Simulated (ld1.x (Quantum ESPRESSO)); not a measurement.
# Co (Z = 27) PAW: all-electron and pseudo phase curves

```
Element                 : cobalt
Generator               : ld1.x (Quantum ESPRESSO) 7.5
Type                    : PAW
Functional              : BLYP
Relativity              : fully relativistic
Frozen core             : [Ne] 3s2
Valence charge          : 15
Reference configuration : 3p6 3d7 4s2 4p0
Partial waves           : 4s (bound): rcut 1.70, rcutus 2.25 bohr; 4s channel at 0.15 Ry: rcut 1.70, rcutus 2.25 bohr; 3p (bound): rcut 1.15, rcutus 1.35 bohr; 4p (bound, empty): rcut 1.15, rcutus 1.35 bohr; 3d (bound): rcut 1.05, rcutus 1.35 bohr; 3d channel at 3.1 Ry: rcut 1.05, rcutus 1.35 bohr
Local potential         : all-electron potential smoothed inside 1.85 bohr (lloc = -1)
Core correction         : Bessel-smoothed model core inside 0.80 bohr
Augmentation charge     : PSQ, inside the norm-conserving radii
```

Open shells are filled in proportion to 2j + 1 (rel_dist='average').

The phase is arctan(r·u′/u) with u = r·R(r), unwrapped; energies in Ry, scanned from -7 to 5 Ry. A pole is an energy at which the radial function vanishes at the test radius. The pseudo phase is shifted by a multiple of π to meet the all-electron one at the reference energy, and phase errors are pseudo minus all-electron; the curves can meet again beyond the range given. Levels narrower than the energy grid can be missing from the lists of poles.

**Question.** For each channel, where are the poles, and over which energies does the pseudopotential scatter like the atom?

**Answer.**

```tsv
channel	radius (bohr)	reference energy (Ry)	poles, all-electron	poles, pseudo	unbroken range about the reference energy with phases within 0.05 rad	phase error 1 Ry above the reference energy (rad)
s	2.46	-0.40	1.79	1.78, 4.12	below 3.5	-0.000
p1/2	2.46	-0.09	-4.88, 2.84	-4.88, 2.84	the whole range	+0.000
p3/2	2.46	-0.09	-4.75, 2.90	-4.75, 2.90	the whole range	+0.000
d3/2	2.46	-0.60	-0.47, 4.74	-0.47, 4.74	the whole range	+0.000
d5/2	2.46	-0.59	-0.45, 4.75	-0.45, 4.75	the whole range	+0.000
```

The ghost test of this file was not conclusive.

Phases in the p3/2 channel:

```csv
E (Ry),all-electron,pseudo
-7.00,1.409,1.409
-6.74,1.406,1.406
-6.48,1.402,1.402
-6.22,1.397,1.397
-5.96,1.393,1.393
-5.70,1.387,1.387
-5.44,1.380,1.380
-5.18,1.369,1.369
-4.92,1.337,1.337
-4.66,-1.718,-1.718
-4.40,-1.759,-1.759
-4.14,-1.773,-1.773
-3.88,-1.783,-1.783
-3.62,-1.793,-1.793
-3.36,-1.804,-1.804
-3.10,-1.816,-1.816
-2.84,-1.829,-1.829
-2.58,-1.844,-1.844
-2.32,-1.861,-1.861
-2.06,-1.882,-1.882
-1.80,-1.907,-1.907
-1.54,-1.938,-1.938
-1.28,-1.978,-1.978
-1.02,-2.030,-2.030
-0.76,-2.104,-2.104
-0.50,-2.213,-2.213
-0.24,-2.386,-2.386
0.02,-2.678,-2.678
0.28,-3.144,-3.144
0.54,-3.672,-3.672
0.80,-4.049,-4.049
1.06,-4.273,-4.273
1.32,-4.410,-4.410
1.58,-4.500,-4.500
1.84,-4.564,-4.564
2.10,-4.613,-4.613
2.36,-4.651,-4.651
2.62,-4.683,-4.683
2.88,-4.711,-4.710
3.14,-4.735,-4.735
3.40,-4.758,-4.758
3.66,-4.780,-4.780
3.92,-4.801,-4.801
4.18,-4.824,-4.824
4.44,-4.847,-4.847
4.70,-4.873,-4.873
4.96,-4.903,-4.902
```

Time and hardware: the run behind this took 4.2 s on one thread (processor not recorded).
